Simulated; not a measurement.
Problem. Predict a relaxed structure of 1-ethyl-3-methylimidazolium tris(triflyl)methide, `CCn1cc[n+](C)c1.O=S(=O)([C-](S(=O)(=O)C(F)(F)F)S(=O)(=O)C(F)(F)F)C(F)(F)F`, charge 0, singlet, at r2SCAN-D4/def2-SVP.

Solution. 
```
atom   x (Å)   y (Å)   z (Å)
  C1   2.291   2.523  -3.339
  C2   1.382   2.234  -2.156
  N3   0.341   1.247  -2.473
  C4  -0.945   1.521  -2.880
  C5  -1.591   0.321  -2.998
  N6  -0.684  -0.661  -2.670
  C7  -1.011  -2.057  -2.400
  C8   0.472  -0.079  -2.341
  H9   3.042   3.272  -3.047
 H10   1.727   2.920  -4.197
 H11   2.825   1.617  -3.662
 H12   1.932   1.834  -1.291
 H13   0.855   3.137  -1.814
 H14  -1.294   2.538  -3.040
 H15  -2.619   0.087  -3.260
 H16  -1.332  -2.149  -1.349
 H17  -0.118  -2.674  -2.561
 H18  -1.803  -2.376  -3.089
 H19   1.344  -0.583  -1.931
 O20  -1.147  -2.861   3.267
 S21  -1.214  -2.074   2.036
 O22  -1.076  -2.721   0.724
 C23  -0.129  -0.748   2.246
 S24   0.172   0.261   0.911
 O25  -0.984   0.079   0.001
 O26   1.532   0.225   0.335
 C27  -0.015   2.073   1.463
 F28  -0.757   2.183   2.548
 F29  -0.639   2.694   0.443
 F30   1.156   2.657   1.633
 S31   0.804  -0.550   3.687
 O32   0.025  -0.659   4.912
 O33   1.655   0.616   3.404
 C34   2.001  -2.022   3.727
 F35   2.149  -2.538   2.507
 F36   1.561  -2.957   4.550
 F37   3.180  -1.578   4.154
 C38  -2.959  -1.314   1.993
 F39  -3.742  -2.027   2.793
 F40  -2.941  -0.052   2.408
 F41  -3.448  -1.359   0.756
```
 This is one stationary point.

Single mean-field runs in def2-SVP are fitted with def2-universal-jkfit.

The r2SCAN-D4/def2-SVP relaxation behind this (41 atoms in its input) took 98 s of wall time on one NVIDIA H100 GPU, with 2 threads of AMD EPYC 7R13. Command: `dft run in.yaml --threads 2 --pin off --events-out ev --progress --plain --max-ram 32768MiB --backend cuda --devices 0, --max-vram 18GiB`. The host and GPU were shared with other jobs. The program was a development build.
